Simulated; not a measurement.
Reactions of C₂H₆FIn, SMILES `C[CH](F)[InH2]`.

Isolated molecules relaxed with PBE0-D4/def2-TZVP; ΔE leaves out vibrations. CBS: MP2 limit from def2 TZ/QZ plus the TZ coupled-cluster correction, frozen cores. This one scheme is used for every species. DFT in def2-TZVPP. B3LYP here is the variant with VWN-RPA as its local correlation; programs differ in this. def2 core potentials past Kr. For I, In, Se outer-core shells are correlated without core-valence functions, which leaves a few kJ/mol of doubt a bond. Scalar relativity is left out up to krypton. One conformer a species, not always the lowest.

```json
{"reaction": "`C[CH](F)[InH2]` + `CO[SiH2]S[SiH2]O` → `CO[SiH2]S[SiH2]OC` + `F[CH2][InH2]`", "ωB97X-V (kJ/mol)": "74", "B3LYP-D4 (kJ/mol)": "72", "ωB97M-V (kJ/mol)": "78"}
{"reaction": "`C[CH](F)[InH2]` + `[SiH3]N[SiH3]` → `[SiH3][N]([SiH3])[InH2]` + `CCF`", "ωB97X-V (kJ/mol)": "-85", "B3LYP-D4 (kJ/mol)": "-85", "ωB97M-V (kJ/mol)": "-84"}
{"reaction": "`C[CH](F)[InH2]` + `C[SeH]` → `C[Se][InH2]` + `CCF`", "ωB97X-V (kJ/mol)": "-159", "B3LYP-D4 (kJ/mol)": "-162", "ωB97M-V (kJ/mol)": "-159"}
{"reaction": "`C[CH](F)[InH2]` + CH₃NH₂ → `N[CH2][InH2]` + `CCF`", "ωB97X-V (kJ/mol)": "-11", "B3LYP-D4 (kJ/mol)": "-9", "ωB97M-V (kJ/mol)": "-11"}
{"reaction": "`C[CH](F)[InH2]` + H₂ → `CCF` + `[InH3]`", "ωB97X-V (kJ/mol)": "-69", "B3LYP-D4 (kJ/mol)": "-64", "ωB97M-V (kJ/mol)": "-67"}
{"reaction": "`C[CH](F)[InH2]` + H₂Se → `[SeH][InH2]` + `CCF`", "ωB97X-V (kJ/mol)": "-167", "B3LYP-D4 (kJ/mol)": "-168", "ωB97M-V (kJ/mol)": "-167"}
{"reaction": "`C[CH](F)[InH2]` + `C[Se]C=N` → `C/N=C\\[Se]C` + `F[CH2][InH2]`", "ωB97X-V (kJ/mol)": "19", "B3LYP-D4 (kJ/mol)": "15", "ωB97M-V (kJ/mol)": "20"}
{"reaction": "`C[CH](F)[InH2]` + HI → `CC(F)I` + `[InH3]`", "ωB97X-V (kJ/mol)": "-2", "B3LYP-D4 (kJ/mol)": "-2", "ωB97M-V (kJ/mol)": "-2"}
```

Q: Give the CCSD(T)/CBS values in the same order. (An estimate is asked.)

A: Computed: 82, -96, -165, -12, -59, -171, 19, 0 kJ/mol.

Largest T1 diagnostic: 0.015, for `[SiH3][N]([SiH3])[InH2]`.

Wall times of runs on species here (2 to 17 atoms): PBE0-D4/def2-TZVPP single point (19 runs), 0.05 to 14 s each on 2 to 4 threads, plus one NVIDIA H100 GPU for 2 of the runs; wB97X-V/def2-TZVPP single point (19 runs), 0.15 to 29 s each on 2 to 4 threads, plus one NVIDIA H100 GPU for 2 of the runs; CCSD(T)/def2-TZVPP single point (19 runs), 0.1 s to 12 min each on 2 to 4 threads, plus one NVIDIA H100 GPU for 4 of the runs; PBE0-D4/def2-TZVP vibrational analysis (16 runs), 0.15 s to 7.5 min each on 2 to 4 threads. They ran on various AMD EPYC, Arm Neoverse and Intel Xeon processors (where recorded). Some hosts and some GPUs were shared, and the program was a development build.
